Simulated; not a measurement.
**Reading a saddle point**

A first-order saddle point of SiH₆O₄, singlet, PBE0-D4/def2-TZVP, with one imaginary mode of 1136i cm⁻¹:

```xyz
11
angstrom
Si 0.0836 -0.2290 0.0284
H 1.5088 0.7252 -0.2214
O 0.6959 -0.7538 1.4602
O -1.4723 -0.7992 0.2023
O 0.3924 -0.8393 -1.4648
H 0.6787 1.5193 -0.2961
O -0.4101 1.5421 -0.0242
H 1.6033 -0.4909 1.6230
H -1.7334 -0.9685 1.1084
H -0.2789 -1.4785 -1.7233
H -1.0682 1.7723 -0.6926
```

Basis: def2-TZVPP and def2-QZVPP; cores frozen in the correlated methods. Extrapolation: Hartree–Fock as exp(−7.88 √X), correlation as X^−2.97.

Question: Which contacts change along the imaginary mode, and what lies on either side? (Judge from chemistry; the calculation decides.)

Answer: By the calculation: The step is SiH₄O₃ ([OH][SiH]([OH])[OH]) + H₂O → SiH₄O₄ ([OH][Si]([OH])([OH])[OH]) + H₂, with the molecules in contact on both sides. Shortening one way: Si1–O7, H2–H6; lengthening the same way: Si1–H2, H6–O7.
```csv
pair,one side (Å),saddle (Å),other side (Å)
Si1–O7,3.41,1.84,1.63
H2–H6,5.13,1.15,0.75
Si1–H2,1.48,1.73,3.97
H6–O7,0.96,1.12,2.69
```

Question: Which side is lower, and how far does the saddle lie above each? (To be estimated.)

Answer: By the calculation: The side with Si1–O7, H2–H6 short is lower by 16.28 kcal/mol; the saddle lies 57.14 kcal/mol above it and 40.86 kcal/mol above the other (CCSD(T) at an estimated basis limit (MP2 extrapolated from triple and quadruple zeta, plus CCSD(T) − MP2 in triple zeta); electronic energies).

The T1 diagnostic stays at or below 0.012.

Labels in which every atom is bracketed show which atoms are joined, not bond orders.

For scale, one of the runs: CCSD(T)/def2-TZVPP, 250 basis functions, launched by `dft run in.yaml --threads 8 --pin off --events-out ev --progress --plain --max-ram 19148MiB`. The run took 68 s on 8 CPU threads of an Intel Xeon Platinum 8488C (shared host), with 5.7 GiB of host memory at its peak.
